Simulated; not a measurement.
The numbers below are computed, except where a source is named.
Initial-state core-level shifts of neutral protactinium when its valence configuration changes from [Rn] 5f2 6d1 7s2. Level of theory: scalar-relativistic Kohn-Sham, LDA (Slater exchange, Perdew-Wang correlation), spin-polarised, spherical densities, finite nucleus; open shells are filled with parallel spins first (spin-orbit coupling, left out, can overturn this in heavy ions); Fermi nuclear charge, rms radius 5.6995 fm (a radial shooting solver on a logarithmic mesh with Libxc functionals). Shifts are changes of the shell-averaged eigenvalues in eV (positive: less bound); the change of the density at the nucleus, which sets a Mossbauer isomer shift, is in e/bohr^3, on a base of 6.27e+06.

| valence | 2s | 3d | 5d | 6s | density at nucleus |
|---|---|---|---|---|---|
| 5f1 6d2 7s2 | -4.343 | -4.656 | -4.162 | -2.706 | +103.9 |
| 6d3 7s2 | -9.174 | -9.863 | -8.677 | -5.497 | +219.1 |
| 5f1.5 6d1.5 7s2 | -2.099 | -2.246 | -2.024 | -1.334 | +50.2 |
| 5f1 6d1 7s2 7p1 | -7.008 | -7.307 | -6.788 | -5.292 | +156.8 |
| 5f1.5 6d1 7s2 7p0.5 | -3.367 | -3.506 | -3.283 | -2.593 | +74.3 |
| 5f3 6d1 7s1 | +3.969 | +4.168 | +3.929 | +2.989 | -200.7 |
| 5f2 6d1 7s1.5 7p0.5 | -0.650 | -0.650 | -0.648 | -0.644 | -57.3 |
| 5f2 6d1 7s1 7p1 | -1.217 | -1.218 | -1.214 | -1.209 | -120.1 |
| 5f2 7s2 7p1 | -2.433 | -2.411 | -2.420 | -2.451 | +46.1 |

Run times: 10 timed runs behind this took 0.32 to 0.5 s of wall time each (median 0.34 s), on one thread (processor not recorded).
